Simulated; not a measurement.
`[CH3][Ga]([CH3])[OH]` + NH₃ → `[CH3][Ga]([CH3])[NH2]` + H₂O  (ligand exchange at a Ga–O bond)

Isolated molecules relaxed with PBE0-D4/def2-TZVP; ΔE leaves out vibrations. CBS: MP2 limit from def2 TZ/QZ plus the TZ coupled-cluster correction, frozen cores. This one scheme is used for every species. DFT in def2-TZVPP. For Ga outer-core shells are correlated without core-valence functions, which leaves a few kJ/mol of doubt a bond. Scalar relativity is left out up to krypton. One conformer a species, not always the lowest.

`[CH3][Ga]([CH3])[OH]`:

Cartesian coordinates in Å:
```
C -0.155 -0.949 1.640
Ga 0.099 0.297 0.152
C -0.128 -0.010 -1.778
O 0.607 1.937 0.693
H -1.184 -1.314 1.667
H 0.068 -0.457 2.587
H 0.496 -1.821 1.533
H -1.174 -0.238 -2.002
H 0.467 -0.867 -2.103
H 0.167 0.859 -2.367
H 0.737 2.564 -0.021
```

NH₃:

```xyz
4

N    -0.252   -0.059    0.112
H    -0.025   -0.685   -0.650
H    -0.215    0.884   -0.257
H     0.491   -0.140    0.795
```

`[CH3][Ga]([CH3])[NH2]`:

Cartesian coordinates in Å:
```
C -1.751 0.757 0.045
Ga 0.051 -0.026 0.125
C 1.189 -0.473 -1.415
N 0.731 -0.369 1.783
H -2.174 0.900 1.040
H -1.727 1.726 -0.461
H -2.425 0.113 -0.526
H 1.377 0.414 -2.026
H 2.150 -0.885 -1.102
H 0.695 -1.206 -2.058
H 0.245 -0.183 2.643
H 1.640 -0.766 1.951
```

H₂O:

Z-matrix (Å, degrees):
```
O
H 1 0.960
H 1 0.960 2 105.1
```

```
                species  r2SCANh energy (Eh)
 `[CH3][Ga]([CH3])[OH]`          -2080.49512
                    NH₃            -56.54562
`[CH3][Ga]([CH3])[NH2]`          -2060.61217
                    H₂O            -76.41862
```

Question: Work out ΔE.

Answer: ΔE = (-2060.61217) + (-76.41862) − (-2080.49512) − (-56.54562) = 0.00995 Eh = +0.27 eV. CCSD(T)/CBS gives +0.20 eV.

Largest T1 diagnostic among the species: 0.013.

From PBE to PBE0 (25 % exact exchange), in def2-TZVPP and without D4, ΔE moves by −0.03 eV. At CCSD(T), def2-SVP lies +0.08 eV from the extrapolated value and def2-TZVPP +0.04 eV. The D4 term adds −0.03 eV with B3LYP and −0.02 eV with PBE0; it sums over pairs of atoms, weighted by their polarisabilities, and B3LYP, whose exchange is more repulsive, gets the larger term.

B3LYP here is the variant with VWN-RPA as its local correlation; programs differ in this.

Wall-clock times of runs on species here (3 to 12 atoms): PBE0-D4/def2-TZVPP single point (4 runs), 0.2 to 3.1 s each; CCSD(T)/def2-SVP single point (4 runs), 0.15 to 8.5 s each; PBE0-D4/def2-TZVP relaxation (4 runs), 0.8 to 47 s each; PBE0-D4/def2-TZVP vibrational analysis (4 runs), 0.8 s to 3 min each; CCSD(T)/def2-TZVPP single point (4 runs), 0.3 s to 3.8 min each. They ran on 2 to 4 threads of AMD EPYC 7R13 (where recorded). Some hosts were shared with other jobs. The program was a development build.
